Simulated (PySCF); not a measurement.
The aim was a calculation of C2H7F2NOSn, singlet, at a GFN2-xTB geometry (such geometries of metal compounds can be far from the true shape) (all electrons, no relativity) with CASSCF(6,7)/STO-3G run with PySCF.

PySCF was given this input:
```python
from pyscf import gto, scf, mcscf
import numpy

mol = gto.Mole()
mol.atom = '''
    C    -1.420958    2.154629    0.392950
    N    -1.380052    0.808316    0.877872
    C    -2.593515    0.094815    0.615419
    Sn    0.369373   -0.220556   -0.049221
    O     2.080780    0.808398    0.132723
    F     0.018514   -0.386339   -2.074409
    F     0.969028   -2.074111    0.574424
    H    -2.123362    2.698007    1.031975
    H    -1.766571    2.243495   -0.643227
    H    -0.440708    2.617529    0.500966
    H    -2.922143    0.146651   -0.429458
    H    -3.371596    0.550103    1.235569
    H    -2.483932   -0.946504    0.918689
    H     2.852724    0.240500    0.089293
'''
mol.basis = 'sto-3g'
mol.charge = 0
mol.spin = 0
mol.verbose = 4
mol.build()

mf = scf.RHF(mol)
mf.kernel()
mc = mcscf.CASSCF(mf, 6, 7)
mc.fix_spin_(ss=0.0)
mc.kernel()
occ = numpy.linalg.eigvalsh(mc.fcisolver.make_rdm1(mc.ci, mc.ncas, mc.nelecas))[::-1]
ss = mc.fcisolver.spin_square(mc.ci, mc.ncas, mc.nelecas)[0]
print('natural occupations', occ.round(4), ' <S^2>', round(ss, 4))
```

The log (banner, timings and long lists left out):

```
level_shift factor = 0
DIIS = <class 'pyscf.scf.diis.CDIIS'>
diis_start_cycle = 1
diis_space = 8
diis_damp = 0
SCF conv_tol = 1e-09
SCF conv_tol_grad = None
SCF max_cycles = 50
direct_scf = True
direct_scf_tol = 1e-13
Set gradient conv threshold to 3.16228e-05
Initial guess from minao.
init E= -6348.78022957453
  HOMO = -0.455871781140545  LUMO = -0.354871888821149  gap/eV = 2.74835
cycle= 1 E= -6365.44655258113  delta_E= -16.7  |g|= 0.72  |ddm|= 4.44
  HOMO = -0.128353513606181  LUMO = 0.206089287743975  gap/eV = 9.10065
cycle= 2 E= -6365.76909889295  delta_E= -0.323  |g|= 0.31  |ddm|=    2
  HOMO = -0.207825134046322  LUMO = 0.260840323397087  gap/eV = 12.75304
cycle= 3 E= -6365.80823181286  delta_E= -0.0391  |g|= 0.0791  |ddm|= 0.523
  HOMO = -0.268908742763362  LUMO = 0.242988938675645  gap/eV = 13.92945
cycle= 4 E= -6365.81465749456  delta_E= -0.00643  |g|= 0.0329  |ddm|= 0.268
  HOMO = -0.267563919487302  LUMO = 0.245368298419774  gap/eV = 13.95760
cycle= 5 E= -6365.81585832689  delta_E= -0.0012  |g|= 0.0115  |ddm|= 0.126
  HOMO = -0.268470608657623  LUMO = 0.24501004894482  gap/eV = 13.97252
cycle= 6 E= -6365.81606073024  delta_E= -0.000202  |g|= 0.00408  |ddm|= 0.0594
  HOMO = -0.269233092998934  LUMO = 0.244576224250702  gap/eV = 13.98146
cycle= 7 E= -6365.81608555738  delta_E= -2.48e-05  |g|= 0.000738  |ddm|= 0.0248
  HOMO = -0.269417718775192  LUMO = 0.244542990434964  gap/eV = 13.98558
cycle= 8 E= -6365.81608621435  delta_E= -6.57e-07  |g|= 0.000186  |ddm|= 0.00339
  HOMO = -0.269427031179194  LUMO = 0.244540565943692  gap/eV = 13.98577
cycle= 9 E= -6365.81608624997  delta_E= -3.56e-08  |g|= 5.43e-05  |ddm|= 0.000736
  HOMO = -0.269432806746385  LUMO = 0.244541816690777  gap/eV = 13.98596
cycle= 10 E= -6365.81608625367  delta_E= -3.7e-09  |g|= 2.14e-05  |ddm|= 0.000202
  HOMO = -0.269434382185473  LUMO = 0.244544444254641  gap/eV = 13.98608
cycle= 11 E= -6365.81608625438  delta_E= -7.13e-10  |g|= 5.25e-06  |ddm|= 0.000107
  HOMO = -0.2694332705607  LUMO = 0.244543925098774  gap/eV = 13.98603
Extra cycle  E= -6365.81608625442  delta_E= -4e-11  |g|= 2.96e-06  |ddm|= 1.33e-05
converged SCF energy = -6365.81608625442
Traceback (most recent call last):
  File "input.py", line 31, in <module>
  File "site-packages/pyscf/mcscf/mc1step.py", line 870, in kernel
  File "site-packages/pyscf/mcscf/casci.py", line 875, in check_sanity
  File "site-packages/pyscf/mcscf/casci.py", line 825, in ncore
AssertionError
```

### Question
What went wrong, and how is it mended?

### Answer
The numbers of orbitals and electrons are swapped; PySCF takes orbitals first. The run stops with an error: `AssertionError`. Mend: CASSCF(mf, 7, 6).
```diff
 mf.kernel()
-mc = mcscf.CASSCF(mf, 6, 7)
+mc = mcscf.CASSCF(mf, 7, 6)
 mc.fix_spin_(ss=0.0)
```
The mended run converges to -6365.89653 Eh.
